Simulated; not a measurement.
Input (wB97X-V/def2-TZVP):

Input:
```yaml
crystal:
  periodic: [false, false, false]
  atoms:
    - {symbol: Ge, position_ang: [-0.00117794, -0.00066181, 0.04572453]}
    - {symbol: H, position_ang: [-0.00593603, -1.32670919, -0.75158690]}
    - {symbol: H, position_ang: [0.04363002, 1.34788725, -0.71159804]}
basis:
  gaussian:
    orbitals: def2-TZVP
hamiltonian:
  xc: {name: wB97X-V}
magnetization: {spin_polarized: true, initial_magnetization: 2}
relax: {f_tol: 0.003, max_steps: 100}
```

Output:

```
Functional definition: wB97X-V
integrals: 0.02 GiB planned
442 factors; integrals over basis functions are off by at most 2.2e-4 eV
integrals: 0.05 GiB planned
130 factors; integrals over basis functions are off by at most 6.0e-6 eV
mean field: 0.28 GiB planned
mean field evaluation 1: about -56542.3979 eV, gradient 9.3e0 eV
mean field evaluation 2: about -56542.5931 eV, gradient 8.2e0 eV
mean field evaluation 4: about -56542.6965 eV, gradient 2.6e-1 eV
mean field evaluation 8: about -56542.7018 eV, gradient 6.3e-3 eV
mean field evaluation 16: about -56542.7018 eV, gradient 8.0e-5 eV
mean field -56542.70176416 eV, -2077.9059638130 hartree, gradient 8.0e-5 eV, S^2 2.002089; 0 other end points of the search recorded, 0 dependent functions left out
the calculation of the forces begins
reference -56542.70176430 eV, -2077.9059638182 hartree; 18, 16 occupied and 42, 44 virtual orbitals, 442 factors
relax step   1: F+E_penalty+E_count = -56542.70176416 eV  Δ(F+E_penalty+E_count) = +0.000e0 eV  max|allowed force component| = 1.533e-1 eV/Å  Δτ_max = 0.0000 Å  (27 SCF iters, accepted)
these checks for a lower state are left out or cut short: starts, cluster_reference, orbital_swaps, neighbouring_geometries, increment
integrals: 0.02 GiB planned
442 factors; integrals over basis functions are off by at most 2.3e-4 eV
integrals: 0.05 GiB planned
130 factors; integrals over basis functions are off by at most 6.0e-6 eV
mean field: 0.28 GiB planned
mean field -56542.70337095 eV, -2077.9060228616 hartree, gradient 1.2e-5 eV, S^2 2.002060; 0 other end points of the search recorded, 0 dependent functions left out
the calculation of the forces begins
reference -56542.70337110 eV, -2077.9060228669 hartree; 18, 16 occupied and 42, 44 virtual orbitals, 442 factors
relax step   2: F+E_penalty+E_count = -56542.70337095 eV  Δ(F+E_penalty+E_count) = -1.607e-3 eV  max|allowed force component| = 3.601e-2 eV/Å  Δτ_max = 0.0089 Å  (28 SCF iters, accepted)
these checks for a lower state are left out or cut short: starts, cluster_reference, orbital_swaps, neighbouring_geometries, increment
integrals: 0.02 GiB planned
442 factors; integrals over basis functions are off by at most 2.3e-4 eV
integrals: 0.05 GiB planned
130 factors; integrals over basis functions are off by at most 6.0e-6 eV
mean field: 0.28 GiB planned
mean field -56542.70342852 eV, -2077.9060249771 hartree, gradient 7.5e-5 eV, S^2 2.002055; 0 other end points of the search recorded, 0 dependent functions left out
the calculation of the forces begins
reference -56542.70342867 eV, -2077.9060249826 hartree; 18, 16 occupied and 42, 44 virtual orbitals, 442 factors
relax step   3: F+E_penalty+E_count = -56542.70342852 eV  Δ(F+E_penalty+E_count) = -5.757e-5 eV  max|allowed force component| = 3.830e-3 eV/Å  Δτ_max = 0.0026 Å  (24 SCF iters, accepted)
these checks for a lower state are left out or cut short: starts, cluster_reference, orbital_swaps, neighbouring_geometries, increment
integrals: 0.02 GiB planned
442 factors; integrals over basis functions are off by at most 2.3e-4 eV
integrals: 0.05 GiB planned
130 factors; integrals over basis functions are off by at most 6.0e-6 eV
mean field: 0.28 GiB planned
mean field evaluation 32: about -56542.7034 eV, gradient 1.2e-5 eV
mean field -56542.70342986 eV, -2077.9060250265 hartree, gradient 1.2e-5 eV, S^2 2.002055; 0 other end points of the search recorded, 0 dependent functions left out
the calculation of the forces begins
reference -56542.70343001 eV, -2077.9060250320 hartree; 18, 16 occupied and 42, 44 virtual orbitals, 442 factors
relax step   4: F+E_penalty+E_count = -56542.70342986 eV  Δ(F+E_penalty+E_count) = -1.345e-6 eV  max|allowed force component| = 8.333e-5 eV/Å  Δτ_max = 0.0004 Å  (22 SCF iters, accepted)
integrals: 0.02 GiB planned
442 factors; integrals over basis functions are off by at most 2.3e-4 eV
integrals: 0.05 GiB planned
130 factors; integrals over basis functions are off by at most 6.0e-6 eV
mean field: 0.28 GiB planned
mean field -56542.70342986 eV, -2077.9060250265 hartree, gradient 1.2e-5 eV, S^2 2.002055; 1 other end points of the search recorded, 0 dependent functions left out
the calculation of the forces begins
reference -56542.70343001 eV, -2077.9060250320 hartree; 18, 16 occupied and 42, 44 virtual orbitals, 442 factors
Total energy: -56542.70343001 eV, -2077.9060250320 hartree
Atom 0 at    -0.001090    -0.000612     0.042307 Å, force    -0.000001    -0.000000     0.000022 eV/Å
Atom 1 at    -0.005816    -1.317883    -0.749746 Å, force    -0.000001    -0.000083    -0.000012 eV/Å
Atom 2 at     0.043422     1.339012    -0.710021 Å, force     0.000002     0.000083    -0.000010 eV/Å
Dipole moment:    -0.000017    -0.000009     0.000646 e Å
```

This is an excited triplet: at this geometry the singlet lies 0.53 eV lower at CCSD(T)/CBS(aug-cc-pVTZ,aug-cc-pVQZ).
